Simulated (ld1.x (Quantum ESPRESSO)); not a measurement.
## Pseudopotential generation for Pu: TM, PBE, scalar-relativistic.

* Element: Pu (Z = 94)
* Generator: ld1.x (Quantum ESPRESSO) 7.5
* Type: norm-conserving Troullier–Martins (Kleinman–Bylander form)
* Functional: PBE
* Relativity: scalar-relativistic
* Frozen core: [Xe] 4f14 5d10
* Valence charge: 16
* Reference configuration: 5f6 6s2 6p6 6d0 7s2 7p0
* Partial waves: 6s (bound): rc 2.45 bohr; 6d (bound, empty): rc 3.15 bohr; 5f (bound): rc 1.55 bohr; 6p (bound): rc 2.10 bohr
* Local potential: the p channel
* Core correction: none

Occupied shells without a wave of their own: 7s. They enter only through the test configuration that unscreens the potential.

Poles of the logarithmic derivatives, all-electron (AE) and pseudo (PS). s: poles at -3.6, 1.4 (AE) and -3.6, 0.9 (PS) Ry. p: poles at -1.6, 2.8 (AE) and -1.6, 2.6 (PS) Ry. d: poles at 0.6, 5.0 (AE) and 0.6, 4.6 (PS) Ry. f: poles at -0.1, 3.0 (AE) and -0.1, 3.1 (PS) Ry. Test radius 3.41 bohr.

* Cutoffs needed: 110 Ry and 140 Ry (the cutoffs (Ry, on a coarse ladder) from which the occupation-weighted sum of valence levels, in a spherical-Bessel basis at the reference potential, stays within 10 and 1 mRy of its value at 400 Ry)
* Ghost test: no extra level below or beside the all-electron valence levels (s, d, f, p tested) (spherical-Bessel basis up to 400 Ry, 20 bohr box)
* Configuration tests: 1 of 7 tests not solved or not reliable; not counted: 5f6 6s2 6p6 6d0 7s1 7p1 (solver errors, printed error -2.5 eV)

Timing: the calculation behind this took 3.2 s on one thread (processor not recorded).
